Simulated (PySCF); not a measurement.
Isomers of C6H5F3O, one GFN2-xTB conformer each. Single-point energies are computed at PBE0/pcSseg-1 (PySCF, gas phase, no added dispersion term), electronic only.

```tsv
SMILES	GFN2-xTB relative energy (kJ/mol)
CCC#CC(=O)C(F)(F)F	136.8
C=C1OC(C)=C1C(F)(F)F	93.7
FC1=C(C(F)F)CC=CO1	0.0
CC(=O)C#CCC(F)(F)F	96.4
```

Conformers: `[F:1][C:2]1=[C:3]([CH:4]([F:5])[F:6])[CH2:7][CH:8]=[CH:9][O:10]1` with C2–C3–C4–F5 122°.

What does PBE0/pcSseg-1 give for the same structures?

```csv
SMILES,PBE0/pcSseg-1 E (Eh),PBE0/pcSseg-1 (kJ/mol),GFN2-xTB (kJ/mol),point group
FC1=C(C(F)F)CC=CO1,-605.66779,0.0,0.0,Cs
CC(=O)C#CCC(F)(F)F,-605.65440,35.2,96.4,Cs
C=C1OC(C)=C1C(F)(F)F,-605.64496,59.9,93.7,near Cs
CCC#CC(=O)C(F)(F)F,-605.64075,71.0,136.8,Cs
```

Both levels put the same isomer lowest; measured from each level's own lowest isomer, the values differ by up to 65.8 kJ/mol (CCC#CC(=O)C(F)(F)F: 136.8 against 71.0). As drawn, the lowest has a C=C bond outside aromatic rings, which the highest lacks; the highest has a C=O bond and a C≡C bond, which the lowest lacks.

Which frontier levels, dipoles and rotational constants go with these structures?

| SMILES | HOMO (eV, PBE0/pcSseg-1) | LUMO (eV) | dipole (D) | A, B, C (MHz) |
| --- | --- | --- | --- | --- |
| FC1=C(C(F)F)CC=CO1 | -6.90 | -0.52 | 2.46 | 2104, 1045, 799.7 |
| CC(=O)C#CCC(F)(F)F | -7.93 | -1.73 | 1.52 | 3273, 550.0, 516.1 |
| C=C1OC(C)=C1C(F)(F)F | -7.27 | -1.34 | 2.17 | 1777, 1191, 817.7 |
| CCC#CC(=O)C(F)(F)F | -8.60 | -2.45 | 4.81 | 2374, 719.7, 615.9 |

Time and hardware: 4 timed runs behind this (PBE0/pcSseg-1 NMR shielding; inputs of 15 atoms) needed 25 s to 1.7 min of wall time each, on one thread of Arm Neoverse V2 or Intel Xeon at 2.7 GHz (where recorded). Some hosts were shared with other jobs, which can slow a run.
